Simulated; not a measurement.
Results of a calculation; reference values are marked as such.
Mean orbital radii <r> (bohr) of the protactinium ion Pa2+, [Rn] 5f2 6d1, at several levels of relativity; Dirac values are averaged over j with weights 2j + 1. Spin-unpolarised spherical Kohn-Sham, PBEsol, point nucleus unless stated (finite: rms radius 5.6995 fm), a radial shooting solver on a logarithmic mesh with Libxc functionals. A level marked "c x" has the speed of light scaled by that factor and shares open shells by 2j + 1; other Dirac levels either fill j = l - 1/2 first or share by 2j + 1.

shell,non-rel.,scalar-rel.,"scalar-rel., finite nucleus","Dirac, low j first","change of magnitude, last against first (%)"
4p,0.3709,0.3507,0.3507,0.3485,-6.03
4d,0.3677,0.3643,0.3643,0.3645,-0.86
4f,0.3561,0.3623,0.3622,0.3628,+1.90
5s,0.7709,0.6817,0.6822,0.6825,-11.47
5p,0.8054,0.7680,0.7680,0.7646,-5.07
5d,0.9014,0.9069,0.9068,0.9091,+0.85
6s,1.717,1.507,1.509,1.512,-11.92
6p,1.923,1.848,1.848,1.843,-4.17
5f,1.360,1.538,1.538,1.555,+14.36
6d,2.682,2.788,2.788,2.806,+4.63
7s (empty),4.011,3.573,3.576,3.587,-10.57
7p (empty),4.701,4.569,4.569,4.553,-3.15

Run times: 4 timed runs behind this took 0.17 to 0.26 s of wall time each, on one thread (processor not recorded).
